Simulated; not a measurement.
These are PBE-D3(BJ)/def2-SVP run with values and carry that method's errors. Isolated molecules, 0 K electronic values unless said otherwise. One relaxed conformer stands for a flexible species; it need not be the lowest.  In the def2 sets, heavy atoms carry core potentials.

Reference species: football cage [(HSn)11(methylSn)O14(OH)6]2+, six-coordinate site (charge +2, multiplicity 1).

```json
{
 "HOMO–LUMO gap": "3.68 eV",
 "vertical electron affinity (Delta-SCF)": "6.78 eV",
 "LUMO": "-8.25 eV",
 "HOMO": "-11.92 eV"
}
```

Changed species: football cage [(HSn)11(trifluoromethylSn)O14(OH)6]2+, six-coordinate site (Y = trifluoromethyl; the reference has Y = methyl).

Task: Predict the effect on the HOMO–LUMO gap, vertical electron affinity (Delta-SCF), LUMO and HOMO.

Result: the HOMO–LUMO gap drops by 0.20 eV, to 3.48 eV; the vertical electron affinity (Delta-SCF) rises by 0.16 eV, to 6.94 eV; the LUMO falls by 0.15 eV, to -8.40 eV; the HOMO rises by 0.04 eV, to -11.88 eV.
